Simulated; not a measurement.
Relaxation of a periodic cell of 13 atoms, Sn4S9 (surface 1T-SnS2 monolayer, adsorbate S), to a largest force component of 0.03 eV/Å in at most 60 steps.

Theory: DFT PBE-D3(BJ), scalar-relativistic, plane waves, PAW. Settings: cutoff 420 eV, k mesh 2x2x1, gaussian smearing 0.02 eV, spin collinear.

```xyz
13
Lattice="7.4000 0.0000 0.0000 -3.7000 6.4086 0.0000 0.0000 0.0000 15.9000" Properties=species:S:1:pos:R:3
Sn 0.000 0.000 2.450
S 1.850 1.068 3.900
S 0.000 2.136 1.000
Sn -1.850 3.204 2.450
S 0.000 4.272 3.900
S -1.850 5.340 1.000
Sn 3.700 0.000 2.450
S 5.550 1.068 3.900
S 3.700 2.136 1.000
Sn 1.850 3.204 2.450
S 3.700 4.272 3.900
S 1.850 5.340 1.000
S -0.938 2.722 5.060
```

**Question.** Where does it end, and by what steps?

**Answer.** It converged. Limits of this set-up: coarse k mesh, slab without dipole correction, a typed lattice constant that wasn't relaxed here. After 8 steps the energy has fallen by 1.006 eV; S13 moved furthest, 0.41 Å.

| step | energy less start (eV) | largest force component (eV/Å) | accepted |
| --- | --- | --- | --- |
| 0 | 0.0000 | 1.632 | yes |
| 1 | -0.6074 | 0.705 | yes |
| 2 | -0.8544 | 0.818 | yes |
| 3 | -0.9367 | 0.720 | yes |
| 4 | -0.9723 | 0.380 | yes |
| 5 | -0.9365 | 0.657 | no |
| 6 | -1.0014 | 0.097 | yes |
| 7 | -1.0002 | 0.115 | no |
| 8 | -1.0060 | 0.028 | yes |

```xyz
13
Lattice="7.4000 0.0000 0.0000 -3.7000 6.4086 0.0000 0.0000 0.0000 15.9000" Properties=species:S:1:pos:R:3
Sn -0.023 0.015 2.463
S 1.799 1.093 3.877
S -0.062 2.170 0.998
Sn -1.977 3.283 2.274
S -0.090 4.151 4.080
S -1.885 5.404 0.902
Sn 3.680 0.035 2.320
S 5.592 1.200 4.064
S 3.630 2.158 0.893
Sn 1.828 3.215 2.467
S 3.701 4.279 3.928
S 2.025 5.236 0.919
S -0.655 2.525 5.275
```

Whether the end is a true minimum wasn't checked by a vibrational analysis.

Run time: 98 s on 2 threads of Intel(R) Xeon(R) Platinum 8488C (Sapphire Rapids) (shared host), peak memory 1.3 GiB.
